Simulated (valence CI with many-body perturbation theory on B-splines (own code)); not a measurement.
## Fm LXXXVI: calculated level list

Calculated by valence CI with perturbative core correlation (CI+MBPT): five valence electrons over a frozen Dirac-Fock core [Ne], a basis of 9 s, 9 p, 8 d, 6 f, 3 g, 1 h functions for each j, with the one-electron correlation potential Σ1, the two-electron term Σ2, the three-electron term Σ3, Breit, model QED; selected CI, second order for the rest, scaled by the run's own slope (own B-spline code, finite nucleus).

The last digits are not significant, and no measured levels were compared; by estimate large intervals hold to a few tenths of a per cent, small ones and those within an open d or f shell to about a per cent. Among the levels kept, up to 1200 cm⁻¹ of a level comes from second order outside the variational space, and about a tenth of that is noise between levels of different J, which matters for small intervals.

Levels 1 to 34 of 34, with energies above the lowest level, (3s^2 3p1/2^2 3p3/2) J=3/2. "Leading %" is the weight of the configuration and term that name the level; weights of strongly mixed levels are sums over their largest components and can fall short, so below about 35 % the name and the second component can differ from the true leading terms, or belong to a minority configuration. In the jj column 3d3/2^4 stands for four electrons in 3d with j = 3/2. Lifetimes count E1, E2, E3, M1 and M2 decay at the calculated energies, and are blank where another channel may lead or the interval is too uncertain; long ones can be off by a factor of two.

| No. | Configuration | Term | J | E (Ry) | Leading % | Leading jj | Lifetime | Second component |
| --- | --- | --- | --- | --- | --- | --- | --- | --- |
| 1 | 3s2 3p3 | 2P° | 3/2 | 0.00 | 49 | 3s^2 3p1/2^2 3p3/2 (100 %) |  | 28 % 3s2 3p3 2D° |
| 2 | 3s2 3p2 3d | 2D | 3/2 | 25.00 | 43 | 3s^2 3p1/2^2 3d3/2 (100 %) | 37.6 ps | 32 % 3s2 3p2 3d 4F |
| 3 | 3s2 3p2 3d | 2D | 5/2 | 50.43 | 37 | 3s^2 3p1/2^2 3d5/2 (100 %) | 685 fs | 18 % 3s2 3p2 3d 4D |
| 4 | 3s2 3p3 | 4S° | 3/2 | 115.83 | 55 | 3s^2 3p1/2 3p3/2^2 (100 %) | 29.0 ps | 44 % 3s2 3p3 2D° |
| 5 | 3s2 3p3 | 2D° | 5/2 | 116.96 | 100 | 3s^2 3p1/2 3p3/2^2 (100 %) | 44.2 ps |  |
| 6 | 3s2 3p3 | 2P° | 1/2 | 118.68 | 99 | 3s^2 3p1/2 3p3/2^2 (99 %) | 47.6 ps |  |
| 7 | 3s 3p4 | 4P | 5/2 | 137.20 | 63 | 3s 3p1/2^2 3p3/2^2 (92 %) | 204 fs | 29 % 3s 3p4 2D |
| 8 | 3s 3p4 | 2P | 3/2 | 139.45 | 22 | 3s^2 3p1/2 3p3/2 3d3/2 (59 %) | 198 fs | 22 % 3s2 3p2 3d 4F |
| 9 | 3s 3p4 | 2S | 1/2 | 140.29 | 39 | 3s 3p1/2^2 3p3/2^2 (59 %) | 160 fs | 21 % 3s2 3p2 3d 4D |
| 10 | 3s2 3p2 3d | 4F | 5/2 | 140.36 | 47 | 3s^2 3p1/2 3p3/2 3d3/2 (98 %) | 27.9 ps | 42 % 3s2 3p2 3d 2F |
| 11 | 3s2 3p2 3d | 4D | 1/2 | 140.92 | 59 | 3s^2 3p1/2 3p3/2 3d3/2 (81 %) | 1.26 ps | 12 % 3s 3p4 2S |
| 12 | 3s2 3p2 3d | 4D | 3/2 | 141.12 | 24 | 3s^2 3p1/2 3p3/2 3d3/2 (77 %) | 180 fs | 21 % 3s2 3p2 3d 2D |
| 13 | 3s2 3p2 3d | 2G | 7/2 | 141.57 | 57 | 3s^2 3p1/2 3p3/2 3d3/2 (100 %) | 134 ps | 25 % 3s2 3p2 3d 2F |
| 14 | 3s2 3p2 3d | 2D | 5/2 | 145.18 | 37 | 3s^2 3p1/2 3p3/2 3d3/2 (95 %) | 20.1 fs | 24 % 3s2 3p2 3d 2F |
| 15 | 3s2 3p2 3d | 2P | 1/2 | 146.79 | 32 | 3s^2 3p1/2 3p3/2 3d3/2 (79 %) | 13.4 fs | 25 % 3s2 3p2 3d 4P |
| 16 | 3s2 3p2 3d | 2D | 3/2 | 147.28 | 22 | 3s^2 3p1/2 3p3/2 3d3/2 (63 %) | 8.92 fs | 20 % 3s 3p4 2P |
| 17 | 3s 3p3 3d | 4D° | 5/2 | 161.85 | 28 | 3s 3p1/2^2 3p3/2 3d3/2 (97 %) | 4.50 ps | 16 % 3s 3p3 3d 6D° |
| 18 | 3s 3p3 3d | 4D° | 3/2 | 162.03 | 29 | 3s 3p1/2^2 3p3/2 3d3/2 (97 %) | 951 fs | 18 % 3s 3p3 3d 6D° |
| 19 | 3s 3p3 3d | 4P° | 1/2 | 162.39 | 47 | 3s 3p1/2^2 3p3/2 3d3/2 (99 %) | 4.30 ps | 24 % 3s 3p3 3d 6D° |
| 20 | 3s 3p3 3d | 2F° | 7/2 | 163.10 | 28 | 3s 3p1/2^2 3p3/2 3d3/2 (99 %) | 5.03 ps | 22 % 3s 3p3 3d 4F° |
| 21 | 3s2 3p2 3d | 4D | 7/2 | 164.29 | 48 | 3s^2 3p1/2 3p3/2 3d5/2 (100 %) | 40.3 ps | 36 % 3s2 3p2 3d 4F |
| 22 | 3s 3p3 3d | 2D° | 3/2 | 164.71 | 20 | 3s 3p1/2^2 3p3/2 3d3/2 (80 %) | 158 fs | 11 % 3s 3p3 3d 4D° |
| 23 | 3s2 3p 3d2 | 4G° | 5/2 | 165.00 | 30 | 3s^2 3p1/2 3d3/2^2 (59 %) | 237 fs | 22 % 3s2 3p 3d2 2F° |
| 24 | 3s2 3p2 3d | 2G | 9/2 | 165.56 | 65 | 3s^2 3p1/2 3p3/2 3d5/2 (100 %) | 585 ps | 34 % 3s2 3p2 3d 4F |
| 25 | 3s2 3p2 3d | 2P | 3/2 | 165.80 | 48 | 3s^2 3p1/2 3p3/2 3d5/2 (99 %) | 803 fs | 22 % 3s2 3p2 3d 4P |
| 26 | 3s 3p3 3d | 4D° | 1/2 | 166.16 | 36 | 3s 3p1/2^2 3p3/2 3d3/2 (79 %) | 63.9 fs | 25 % 3s 3p3 3d 2P° |
| 27 | 3s2 3p2 3d | 2F | 5/2 | 166.18 | 41 | 3s^2 3p1/2 3p3/2 3d5/2 (100 %) | 954 fs | 24 % 3s2 3p2 3d 2D |
| 28 | 3s2 3p2 3d | 4P | 5/2 | 167.82 | 41 | 3s^2 3p1/2 3p3/2 3d5/2 (98 %) | 327 fs | 39 % 3s2 3p2 3d 2D |
| 29 | 3s2 3p 3d2 | 4G° | 5/2 | 167.90 | 20 | 3s 3p1/2^2 3p3/2 3d3/2 (61 %) | 18.1 fs | 18 % 3s 3p3 3d 2F° |
| 30 | 3s2 3p2 3d | 2F | 7/2 | 168.26 | 69 | 3s^2 3p1/2 3p3/2 3d5/2 (99 %) | 397 fs | 17 % 3s2 3p2 3d 4F |
| 31 | 3s2 3p2 3d | 2D | 3/2 | 169.24 | 59 | 3s^2 3p1/2 3p3/2 3d5/2 (100 %) | 555 fs | 24 % 3s2 3p2 3d 2P |
| 32 | 3s2 3p2 3d | 2P | 1/2 | 169.51 | 54 | 3s^2 3p1/2 3p3/2 3d5/2 (99 %) | 429 fs | 38 % 3s2 3p2 3d 2S |
| 33 | 3s2 3p 3d2 | 2P° | 1/2 | 172.19 | 39 | 3s^2 3p1/2 3d3/2^2 (79 %) | 14.0 fs | 28 % 3s2 3p 3d2 4D° |
| 34 | 3s2 3p 3d2 | 2D° | 3/2 | 172.82 | 33 | 3s^2 3p1/2 3d3/2^2 (77 %) | 9.05 fs | 25 % 3s2 3p 3d2 4F° |

The ionisation energy to 3s2 3p2 3P_0 of the next ion comes out as 12396 eV (NIST: 12390 ± 220 eV (theoretical)). All 34 levels together are meant to be complete up to 176.01 Ry.

Cost: the run behind this took 34 s of wall time on one thread of Arm Neoverse V1. The host was shared with other jobs, which can slow a run.
